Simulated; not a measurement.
All-electron atom: Np3+ in [Xe] 4f14 5d10 5f4 6s1 6p6 7p1 (not the ground configuration). All-electron calculation, Dirac Kohn-Sham, BLYP, spin-unpolarised, spherical densities, finite nucleus; open shells fill j = l - 1/2 first; Fermi nuclear charge, rms radius 5.7436 fm. Program: a radial shooting solver on a logarithmic mesh with Libxc functionals.

Normalised radial functions P(r) = r R(r) (large component), r in bohr:

r           6p3/2    7p1/2
0.0014     0.0024   0.0069
0.001643   0.0032   0.0081
0.001928   0.0043   0.0094
0.002263   0.0057   0.0110
0.002655   0.0076   0.0129
0.003116   0.0100   0.0152
0.003657   0.0132   0.0179
0.004291   0.0173   0.0211
0.004996   0.0222   0.0247
0.005862   0.0288   0.0291
0.00688    0.0370   0.0343
0.008073   0.0472   0.0401
0.009474   0.0595   0.0466
0.01112    0.0740   0.0537
0.01305    0.0907   0.0610
0.01531    0.1090   0.0681
0.01797    0.1280   0.0742
0.02092    0.1452   0.0782
0.02455    0.1600   0.0791
0.02881    0.1682   0.0751
0.0338     0.1654   0.0646
0.03967    0.1474   0.0463
0.04655    0.1106   0.0198
0.05463    0.0534  -0.0135
0.06411   -0.0211  -0.0502
0.07523   -0.1040  -0.0838
0.08758   -0.1761  -0.1050
0.1028    -0.2247  -0.1073
0.1206    -0.2239  -0.0823
0.1415    -0.1596  -0.0297
0.1661    -0.0351   0.0409
0.1949     0.1220   0.1094
0.2287     0.2616   0.1498
0.2684     0.3254   0.1396
0.315      0.2713   0.0718
0.3667     0.1083  -0.0314
0.4303    -0.1342  -0.1444
0.505     -0.3627  -0.2151
0.5926    -0.4805  -0.2058
0.6954    -0.4227  -0.1069
0.8161    -0.1882   0.0543
0.9577     0.1581   0.2219
1.124      0.5134   0.3328
1.319      0.7794   0.3402
1.535      0.8947   0.2376
1.802      0.8637   0.0347
2.114      0.7148  -0.2152
2.481      0.5122  -0.4465
2.912      0.3170  -0.5999
3.417      0.1674  -0.6402
4.01       0.0740  -0.5702
4.706      0.0267  -0.4279
5.522      0.0076  -0.2684
6.429      0.0018  -0.1434
7.544      0.0003  -0.0597
8.853      0.0000  -0.0194
10.39      0.0000  -0.0047
12.19      0.0000  -0.0008

6p3/2: eigenvalue -48.536 eV, 4 radial nodes at r = 0.0614, 0.172, 0.395, 0.893 bohr, <r> = 1.77 bohr, 90 % of the charge inside 2.53 bohr. 7p1/2: eigenvalue -19.646 eV, 5 radial nodes at r = 0.0514, 0.152, 0.351, 0.776, 1.84 bohr, <r> = 3.57 bohr, 90 % of the charge inside 5.03 bohr.

Timing: the calculation behind this took 0.22 s of wall time on one thread (processor not recorded).
